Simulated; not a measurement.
The numbers below are computed, except where a source is named.
All-electron atom: Md37+ in [Kr] 4d10 4f13 5s2 5p2 5f1 (not the ground configuration).

Code: a radial shooting solver on a logarithmic mesh with Libxc functionals. Model: scalar-relativistic Kohn-Sham, PBE, spin-polarised, spherical densities, point nucleus; open shells are filled with parallel spins first (spin-orbit coupling, left out, can overturn this in heavy ions).

Energy parts (hartree):
part                       energy
total                 -34957.0225
kinetic                43388.8582
electron-nucleus      -87484.2589
Hartree                 9647.1790
exchange-correlation    -508.8008

Orbitals (lengths in bohr, moments of r in powers of bohr; r(max) is where P^2 peaks):
\begin{tabular}{lrrrrrr}
orbital & occ. & eigenvalue (hartree) & <1/r> & r(max) & <r^2> & <r> \\ \hline
1s up & 1 & -5438.303 & 148.2 & 0.006740 & 0.0001975 & 0.01176 \\
1s down & 1 & -5438.270 & 148.2 & 0.006740 & 0.0001975 & 0.01176 \\
2s up & 1 & -1092.978 & 34.92 & 0.04142 & 0.002915 & 0.04937 \\
2s down & 1 & -1092.957 & 34.92 & 0.04142 & 0.002915 & 0.04936 \\
2p up & 3 & -881.1051 & 27.28 & 0.03659 & 0.002772 & 0.04749 \\
2p down & 3 & -881.0759 & 27.27 & 0.03659 & 0.002772 & 0.04749 \\
3s up & 1 & -317.7337 & 12.73 & 0.1181 & 0.01869 & 0.1276 \\
3s down & 1 & -317.6435 & 12.73 & 0.1181 & 0.01869 & 0.1276 \\
3p up & 3 & -260.1494 & 10.63 & 0.1235 & 0.02095 & 0.1343 \\
3p down & 3 & -260.0508 & 10.63 & 0.1235 & 0.02095 & 0.1343 \\
3d up & 5 & -218.0249 & 9.736 & 0.1014 & 0.01758 & 0.1227 \\
3d down & 5 & -217.9431 & 9.738 & 0.1014 & 0.01758 & 0.1227 \\
4s up & 1 & -117.0021 & 5.640 & 0.2605 & 0.08300 & 0.2713 \\
4s down & 1 & -116.8765 & 5.639 & 0.2606 & 0.08299 & 0.2713 \\
4p up & 3 & -97.97689 & 4.829 & 0.2828 & 0.09891 & 0.2954 \\
4p down & 3 & -97.85418 & 4.829 & 0.2829 & 0.09882 & 0.2953 \\
4d up & 5 & -81.74832 & 4.381 & 0.2839 & 0.1048 & 0.3024 \\
4d down & 5 & -81.61892 & 4.383 & 0.2839 & 0.1047 & 0.3022 \\
4f up & 7 & -65.75258 & 4.068 & 0.2398 & 0.09468 & 0.2871 \\
4f down & 6 & -65.60680 & 4.070 & 0.2399 & 0.09446 & 0.2868 \\
5s up & 1 & -56.89321 & 2.846 & 0.5090 & 0.2926 & 0.5125 \\
5s down & 1 & -56.56738 & 2.854 & 0.5080 & 0.2920 & 0.5118 \\
5p up & 2 & -49.74351 & 2.512 & 0.5583 & 0.3496 & 0.5594 \\
5p down & 0 & -49.39860 & 2.513 & 0.5575 & 0.3497 & 0.5594 \\
5f up & 1 & -36.52354 & 2.086 & 0.6121 & 0.4354 & 0.6195 \\
5f down & 0 & -36.19589 & 2.083 & 0.6122 & 0.4369 & 0.6205 \\
\end{tabular}

The highest occupied level is 5f up at -993.86 eV. The configuration is held as typed, so some empty levels lie below it. The density falls to 0.001 e/bohr^3 at r = 1.33 bohr. Spin moment in Bohr magnetons: 4. Summed over all electrons, <r^2> = 5.117 bohr^2, which gives a Langevin (diamagnetic) susceptibility term of -4.05 x 10^-6 cm^3/mol.

Timing: the calculation behind this took 0.21 s (wall time) on one thread (processor not recorded).
